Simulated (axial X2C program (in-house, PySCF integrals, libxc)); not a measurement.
Excited states of BeRa by EOM-EE-CCSD

Calculated with an axial X2C code built on PySCF integrals: two-component X2C with atomic mean-field Coulomb and Gaunt terms, Gaussian nuclei, basis Ra dyall-acv3z, Be dyall-acv3z with contracted cores.

R = 3.825 Å (near the PBE0 minimum at charge 0 of the determinant lowest at the starting distance; the state shown can have its own minimum elsewhere).

Hartree–Fock spinors of BeRa (one of each Kramers pair; a window near the gap, which can cut inner shells):

```
  ω  occupied  ε (eV)                     character
1/2       yes  -26.36                      99% Ra p
1/2       yes  -20.09                      98% Ra p
3/2       yes  -20.07                     100% Ra p
1/2       yes   -8.89    76% Be s, 7% Ra d, 7% Ra p
1/2       yes   -4.31   65% Ra s, 21% Be p, 5% Be s
1/2        no    0.10   72% Ra p, 24% Be p, 3% Ra s
3/2        no    0.13            81% Ra p, 18% Be p
1/2        no    0.18  62% Ra s, 18% Be p, 17% Ra p
1/2        no    0.20            88% Ra p, 10% Ra s
1/2        no    0.34   63% Ra p, 30% Be p, 4% Ra d
3/2        no    0.38   48% Ra p, 45% Be p, 6% Ra d
```

Vertical excitation energies from the closed-shell determinant state of BeRa:

```csv
Ω,excitation (eV),cm⁻¹,hole of the leading pair,particle of the leading pair,weight of the pair (for Ω = 0 its time-reversed partner can hold as much again),singles weight
0⁻,1.131,9119,"61% Ra sσ, 21% Be pσ, 8% Be sσ","28% Ra pπ, 23% Be pπ, 23% Be pσ",0.47,0.94
1,1.187,9571,"59% Ra sσ, 20% Be pσ, 9% Be sσ","36% Be pσ, 16% Be pπ, 16% Ra pπ",0.82,0.94
0⁺,1.208,9741,"62% Ra sσ, 21% Be pσ, 7% Be sσ","45% Be pπ, 36% Ra pπ, 14% Ra dπ",0.46,0.94
2,1.310,10569,"60% Ra sσ, 20% Be pσ, 8% Be sσ","53% Be pπ, 24% Ra dπ, 19% Ra pπ",0.92,0.93
1,1.319,10642,"58% Ra sσ, 20% Be pσ, 10% Be sσ","35% Be pσ, 22% Be pπ, 11% Ra dσ",0.64,0.94
0⁻,1.323,10673,"58% Ra sσ, 20% Be pσ, 10% Be sσ","33% Be pσ, 23% Be pπ, 11% Ra dσ",0.46,0.94
1,1.527,12317,"62% Ra sσ, 21% Be pσ, 7% Be sσ","55% Be pπ, 33% Ra dπ, 8% Ra pπ",0.52,0.89
0⁻,1.747,14090,"65% Ra sσ, 21% Be pσ","30% Ra dπ, 27% Ra pπ, 23% Ra dσ",0.48,0.97
0⁺,1.790,14441,"65% Ra sσ, 21% Be pσ","39% Ra pπ, 37% Ra dπ, 8% Be pπ",0.46,0.95
1,1.803,14539,"66% Ra sσ, 21% Be pσ","33% Ra dσ, 21% Ra dπ, 21% Ra pσ",0.81,0.97
```

This point took 31 s on 1 thread of Arm Neoverse V1, with other jobs on the host.

Reference electrons by ω block (each with its −ω partner): 1/2: 27, 3/2: 13, 5/2: 5, 7/2: 1. 12 electrons of BeRa correlated (inner shells frozen), 88 natural virtual spinors (a truncated set); levels can be off by some tenths of an eV. Roots sought by Ω: (0: 5, 1: 4, 2: 3, 3: 1); the list ends where they run out and leaves out roots under 60 % singles weight. The solver can skip a root, and states that need a further excitation, which the method places far too high, are missing though they may lie low or lowest. T1 of the reference 0.017 (Lee–Taylor). Number of frozen shells: Ra 5 s, 4 p, 3 d, 1 f; Be 1 s.
